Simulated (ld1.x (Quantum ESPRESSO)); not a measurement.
Debugging a pseudopotential input (hafnium (Hf), ld1.x (Quantum ESPRESSO) 7.5)

Command:

```bash
ld1.x < Hf.in > Hf.out
```

Input:

```
&input
   title='Hf', zed=72., rel=2, dft='PBE', iswitch=3,
   config='[Xe] 4f14 5d2 6s2 6p0', rel_dist='average',
   nld=5, rlderiv=3.10, eminld=-5.0, emaxld=5.0, deld=0.02
 /
 &inputp
   pseudotype=2, tm=.false., lloc=2,
   nlcc=.true., new_core_ps=.true., rcore=0.75,
   file_pseudopw='Hf.UPF', file_wfcaegen='ae.wfc', file_wfcncgen='nc.wfc', file_beta='beta', file_chi='chi'
 /
3
6S  1  0   2.00   0.00  2.85  2.85  0.0
5P  2  1   6.00   0.00  1.55  1.55  0.0
5D  3  2   2.00   0.00  2.50  2.50  0.0
 &test
   configts(1)='5p6 5d2 6s2 6p0'
 /
```

Output (end):

```
     s(5S/5S) =  1.000000  <r> =   1.1358  <r2> =    1.4524  r(max) =   1.0109
     s(5P/5P) =  1.000000  <r> =   1.2667  <r2> =    1.8245  r(max) =   1.1033
     s(5P/5P) =  1.000000  <r> =   1.3771  <r2> =    2.1599  r(max) =   1.1893
     s(4D/4D) =  1.000000  <r> =   0.5285  <r2> =    0.3244  r(max) =   0.4657
     s(4D/4D) =  1.000000  <r> =   0.5400  <r2> =    0.3385  r(max) =   0.4775
     s(4F/4F) =  1.000000  <r> =   0.6707  <r2> =    0.5827  r(max) =   0.4542
     s(4F/4F) =  1.000000  <r> =   0.6836  <r2> =    0.6079  r(max) =   0.4599
     s(5D/5D) =  1.000000  <r> =   2.4371  <r2> =    7.4458  r(max) =   1.6667
     s(5D/5D) =  1.000000  <r> =   2.5725  <r2> =    8.3462  r(max) =   1.7304
     s(6S/6S) =  1.000000  <r> =   3.4513  <r2> =   13.5983  r(max) =   2.8888
     s(6P/6P) =  1.000000  <r> =   4.7785  <r2> =   26.6565  r(max) =   3.8032
     s(6P/6P) =  1.000000  <r> =   5.2802  <r2> =   32.5813  r(max) =   4.1509

     ------------------------ End of All-electron run ------------------------

     --------------------- Generating NC pseudopotential ---------------------

      Generating local pot.: lloc=2, j= 1.50, matching radius rcloc =   2.5000

      Generating local pot.: lloc=2, j= 2.50, matching radius rcloc =   2.5000

      Computing core charge for nlcc:

       r > 0.76 : true rho core
      Core charge pseudized with two Bessel functions
      Integrated core pseudo-charge :  38.66

     Fully relativistic calculation: |psi|^2

     Wfc 6S LC norm =  0.99996083 SC norm =  0.00003718 missing  0.00000199

     Wfc 5P LC norm =  0.99970316 SC norm =  0.00029683 missing  0.00000001

     Wfc 5P LC norm =  0.99974700 SC norm =  0.00025293 missing  0.00000007

      Wfc   6S  rcut= 2.853  Estimated cut-off energy=       15.12 Ry
     l=   0 Node at 0.96159096
      This function has    1 nodes for 0 < r <    2.853

 %%%%%%%%%%%%%%%%%%%%%%%%%%%%%%%%%%%%%%%%%%%%%%%%%%%%%%%%%%%%%%%%%%%%%%%%%%%%%%
     Error in routine compute_phi (1):
     phi has nodes before r_c
 %%%%%%%%%%%%%%%%%%%%%%%%%%%%%%%%%%%%%%%%%%%%%%%%%%%%%%%%%%%%%%%%%%%%%%%%%%%%%%

     stopping ...
```

**Question.** This input was made by a single change from one that runs to its end. What was changed?

**Answer.** The change: tm switched. The program stops during the generation: "compute_phi: phi has nodes before r_c".

Cost: of two timed runs behind this (1 unconverged or failed), the shorter lasted 1.4 s of wall time and the longer 4.4 s, on one thread (processor not recorded).
